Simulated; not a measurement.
Reactions of BFH₃NO (`NB(O)F`).

Program: an electronic-structure code. Geometries: PBE0-D4/def2-TZVP. ΔE: electronic, gas phase. CCSD(T)/CBS adds triple-zeta CCSD(T) − MP2 to the extrapolated MP2 energy (def2 sets, frozen cores). This one scheme is used for every species, atoms too. Functionals use def2-TZVPP. Open shells (•) are unrestricted, without spin–orbit coupling. Spin–orbit coupling would lower the free atoms: a little for F. Elements past krypton have def2 core potentials. Bonds to Ge, In, Te are less sure, by a few kJ/mol each and by 10 to 20 or more in all where they break to atoms, as the def2 sets lack core-valence functions. Scalar relativity is left out up to krypton. One conformer a species, not always the lowest.

```json
{"reaction": "`NB(O)F` + `C=C[SiH3]` → `NB(F)/C=C/[SiH3]` + H₂O", "ωB97X-V (eV)": "0.99", "B2PLYP (eV)": "1.02", "CCSD(T)/CBS(def2) (eV)": "0.94"}
{"reaction": "`NB(O)F` + HCl → `NB(F)Cl` + H₂O", "ωB97X-V (eV)": "0.29", "B2PLYP (eV)": "0.31", "CCSD(T)/CBS(def2) (eV)": "0.27"}
{"reaction": "`NB(O)F` + H₂O → `NB(O)O` + H–F", "ωB97X-V (eV)": "0.24", "B2PLYP (eV)": "0.25", "CCSD(T)/CBS(def2) (eV)": "0.21"}
{"reaction": "`NB(O)F` + `C[CH2][In]([OH])[Cl]` → `NB(O)O` + `C[CH2][In]([F])[Cl]`", "ωB97X-V (eV)": "-0.19", "B2PLYP (eV)": "-0.16", "CCSD(T)/CBS(def2) (eV)": "-0.14"}
{"reaction": "`NB(O)F` → `N[B]O`• + F•", "ωB97X-V (eV)": "7.30", "B2PLYP (eV)": "7.23", "CCSD(T)/CBS(def2) (eV)": "7.38"}
{"reaction": "`NB(O)F` + H₂Te → `NB(O)[TeH]` + H–F", "ωB97X-V (eV)": "1.09", "B2PLYP (eV)": "1.11", "CCSD(T)/CBS(def2) (eV)": "0.95"}
{"reaction": "`NB(O)F` + `[OH][GeH]([F])[S][SiH3]` → `OB(F)S[SiH3]` + `[NH2][GeH]([OH])[F]`", "ωB97X-V (eV)": "0.69", "B2PLYP (eV)": "0.71", "CCSD(T)/CBS(def2) (eV)": "0.70"}
{"reaction": "`NB(O)F` + `F[SiH2][GeH2][SiH3]` → `O[B](F)[GeH2][SiH3]` + `N[SiH2]F`", "ωB97X-V (eV)": "0.45", "B2PLYP (eV)": "0.45", "CCSD(T)/CBS(def2) (eV)": "0.43"}
{"reaction": "`NB(O)F` + `[NH2][AlH2]` → `OB(F)[NH][AlH2]` + NH₃", "ωB97X-V (eV)": "-0.04", "B2PLYP (eV)": "-0.03", "CCSD(T)/CBS(def2) (eV)": "-0.06"}
{"reaction": "`NB(O)F` + H₂S → `NB(F)S` + H₂O", "ωB97X-V (eV)": "0.58", "B2PLYP (eV)": "0.62", "CCSD(T)/CBS(def2) (eV)": "0.56"}
```

Largest T1 diagnostic: 0.014, for `N[B]O`•.

Wall-clock times of runs on species here (2 to 13 atoms): PBE0-D4/def2-TZVPP single point (24 runs), 0.15 to 8.1 s each on 2 to 4 threads; wB97X-V/def2-TZVPP single point (24 runs), 0.4 to 15 s each on 2 to 4 threads; PBE0-D4/def2-TZVP relaxation (24 runs), 0.6 s to 12 min each on 2 to 4 threads; CCSD(T)/def2-TZVPP single point (24 runs), 0.25 s to 6.9 min each on 2 to 4 threads, plus one NVIDIA H100 GPU for 2 of the runs; PBE0-D4/def2-TZVP vibrational analysis (19 runs), 0.8 s to 3.3 min each on 2 to 4 threads. They ran on various AMD EPYC, Arm Neoverse and Intel Xeon processors (where recorded). Some hosts and some GPUs were shared, and the program was a development build.
